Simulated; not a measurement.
Q: Valence configurations of Th+ (all share [Rn]). Calculated with a radial shooting solver on a logarithmic mesh with Libxc functionals: scalar-relativistic Kohn-Sham, LDA (Slater exchange, Perdew-Wang correlation), spin-polarised, spherical densities, finite nucleus; open shells are filled with parallel spins first (spin-orbit coupling, left out, can overturn this in heavy ions); Fermi nuclear charge, rms radius 5.7848 fm. Order these by energy: 6d1 7s1 7p1; 5f2 7p1; 6d1 7p2; 6d1 7s2; 5f2 7s1; 5f1 7s2; 6d1.5 7s1.5; 5f1 6d1 7s1; 6d2 7s1; 5f1 6d1 7p1.

A: From the lowest, in eV above it: 5f1 7s2 0.000; 5f1 6d1 7s1 0.558; 6d2 7s1 0.637; 6d1 7s2 0.745; 6d1.5 7s1.5 0.771; 5f2 7s1 1.937; 6d1 7s1 7p1 4.312; 5f1 6d1 7p1 4.497; 5f2 7p1 5.594; 6d1 7p2 8.825. NIST lists [Rn] 6d1 7s2 as the ground configuration; this level of theory puts 5f1 7s2 lower, by 0.745 eV. The energies are those of spherical high-spin densities, not of single terms.

Time and hardware: 10 timed runs behind this took 0.33 to 0.37 s of wall time each (median 0.35 s), on one thread (processor not recorded).
